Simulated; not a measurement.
The gradient vanishes at this geometry of C2H4OSi2.

```xyz
9

C      1.5383    -0.0661     0.4458
O      0.8930    -1.1611     0.0080
Si    -0.5933    -0.9485    -0.8003
C     -0.8743     0.8427    -0.2914
Si     0.7982     1.6332     0.2399
H     -1.3843    -2.0510    -0.1382
H     -1.5492     1.4821    -0.8701
H     -1.3965     0.5738     0.6609
H      2.5683    -0.3049     0.7454
```
Charge 0, spin multiplicity 1.

Task: Is this stationary point a minimum or a saddle point for PBE/def2-TZVP, restricted? Give the evidence from the Hessian.

Result: Minimum. Modes (cm⁻¹): 196, 304, 370, 410, 443, 510, 611, 652, 658, 699, 735, 758, 772, 940, 1148, 1286, 1307, 2072, 2868, 3032, 3086. Another start of this set ends 63.5 kcal/mol lower at this level (bonds 1 C–C, 2 C–H, 2 C–Si, 2 H–Si, 2 O–Si; Cs).
